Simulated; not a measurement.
The numbers below are computed, except where a source is named.
All-electron atom: Pu2+ in [Rn] 5f6. Code: a radial shooting solver on a logarithmic mesh with Libxc functionals. Model: Dirac Kohn-Sham, exchange-only B88, spin-unpolarised, spherical densities, finite nucleus; open shells fill j = l - 1/2 first; Fermi nuclear charge, rms radius 5.8948 fm.

Normalised radial functions P(r) = r R(r) (large component), r in bohr:

r	5d5/2	6s1/2	6p3/2
0.002701	0.0003	0.1179	0.0075
0.003632	0.0006	0.1289	0.0125
0.004883	0.0015	0.1334	0.0206
0.006564	0.0033	0.1262	0.0330
0.008826	0.0074	0.1013	0.0514
0.01187	0.0159	0.0528	0.0768
0.01595	0.0334	-0.0202	0.1081
0.02145	0.0670	-0.1077	0.1397
0.02884	0.1271	-0.1811	0.1577
0.03877	0.2227	-0.1928	0.1395
0.05213	0.3498	-0.0976	0.0628
0.07008	0.4684	0.0946	-0.0693
0.09422	0.4840	0.2632	-0.1939
0.1267	0.2773	0.2161	-0.1932
0.1703	-0.1700	-0.0979	0.0016
0.229	-0.6189	-0.3787	0.2540
0.3054	-0.6465	-0.2148	0.2638
0.4106	-0.0513	0.3253	-0.0788
0.5521	0.8061	0.5498	-0.4273
0.7422	1.2564	0.0245	-0.3027
0.9979	1.0490	-0.7451	0.2673
1.342	0.5520	-1.0119	0.7696
1.804	0.1848	-0.7172	0.8414
2.425	0.0371	-0.3061	0.5701
3.261	0.0039	-0.0766	0.2522
4.384	0.0002	-0.0100	0.0688
5.894	0.0000	-0.0006	0.0102

5d5/2: eigenvalue -113.05 eV, 2 radial nodes at r = 0.154, 0.418 bohr, <r> = 0.857 bohr, 90 % of the charge inside 1.25 bohr. 6s1/2: eigenvalue -60.523 eV, 5 radial nodes at r = 0.0148, 0.0613, 0.158, 0.346, 0.749 bohr, <r> = 1.42 bohr, 90 % of the charge inside 2.03 bohr. 6p3/2: eigenvalue -32.018 eV, 4 radial nodes at r = 0.0606, 0.170, 0.389, 0.880 bohr, <r> = 1.85 bohr, 90 % of the charge inside 2.68 bohr.

The calculation behind this took 0.2 s of wall time on one thread (processor not recorded).
